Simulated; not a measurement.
Results of a calculation; reference values are marked as such.
Species: Ni+. Configuration: [Ne] 3s1.5 3p6 3d9 4s0.5 (fractional occupations, a model configuration).

Code: a radial shooting solver on a logarithmic mesh with Libxc functionals. Model: Dirac Kohn-Sham, PBE, spin-unpolarised, spherical densities, point nucleus; open shells fill j = l - 1/2 first.

Energy parts (eV):
part                      energy
total                 -41318.824
kinetic                41984.414
electron-nucleus      -99102.811
Hartree                17516.928
exchange-correlation   -1717.356

Orbitals (lengths in bohr, moments of r in powers of bohr; r(max) is where P^2 peaks; r(90%) holds 90 % of the orbital's charge):
orbital  occ.  eigenvalue (eV)   r(max)  r(90%)   <1/r>      <r>  small-component weight
1s1/2       2        -8219.054  0.03539  0.0966   28.10  0.05408                1.02e-02
2s1/2       2        -988.0961   0.2046   0.379   6.100   0.2447                1.91e-03
2p1/2       2        -862.8998   0.1630   0.349   6.052   0.2130                1.89e-03
2p3/2       4        -845.3947   0.1656   0.354   5.926   0.2162                1.86e-03
3s1/2     1.5        -117.6862   0.6399    1.11   1.920   0.7415                4.19e-04
3p1/2       2         -79.5793   0.6425    1.20   1.787   0.7742                3.73e-04
3p3/2       4         -77.3849   0.6503    1.21   1.757   0.7844                3.66e-04
3d3/2       4         -15.8977   0.6319    1.79   1.354    1.014                2.36e-04
3d5/2       5         -15.6632   0.6348    1.81   1.345    1.022                2.34e-04
4s1/2     0.5         -12.3667    2.157    3.93  0.4983    2.604                4.02e-05

The highest occupied level is 4s1/2 at -12.367 eV. The density falls to 0.001 e/bohr^3 at r = 3.57 bohr.

The run behind this took 0.09 s (wall time) on one thread of Arm Neoverse V2. The host was shared, so the time is rough.
